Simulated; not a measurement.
The curium ion Cm2+, configuration [Rn] 5f6.25 6d1.75 (fractional occupations, a model configuration).

Method: scalar-relativistic Kohn-Sham, PBE, spin-unpolarised, spherical densities, finite nucleus; Fermi nuclear charge, rms radius 5.8153 fm; computed with a radial shooting solver on a logarithmic mesh with Libxc functionals.

Energy parts (eV):
part                       energy
total                  -848949.16
kinetic                1015850.27
electron-nucleus      -2163025.83
Hartree                 312079.34
exchange-correlation    -13852.93

Orbitals (lengths in bohr, moments of r in powers of bohr; r(90%) holds 90 % of the orbital's charge):
orbital  occ.  eigenvalue (eV)  r(90%)
1s          2        -128720.3  0.0238
2s          2        -24487.75  0.0841
2p          6        -20043.95  0.0830
3s          2        -6284.387   0.204
3p          6        -5062.750   0.215
3d         10        -4068.502   0.203
4s          2        -1657.193   0.427
4p          6        -1258.622   0.467
4d         10        -880.4766   0.495
4f         14        -488.5568   0.504
5s          2        -391.4938   0.864
5p          6        -265.4781   0.982
5d         10        -138.8083    1.16
6s          2         -72.3801    1.89
6p          6         -41.7776    2.37
5f       6.25         -23.6708    1.87
6d       1.75         -15.5174    3.79

The highest occupied level is 6d at -15.517 eV. Summed over all electrons, <r^2> = 61.32 bohr^2, which gives a Langevin (diamagnetic) susceptibility term of -48.6 x 10^-6 cm^3/mol. The density falls to 0.001 e/bohr^3 at r = 4.03 bohr. The electron density at the nucleus is 9.65e+06 e/bohr^3 (large components only).

Time and hardware: the run behind this took 0.19 s on one thread (processor not recorded).
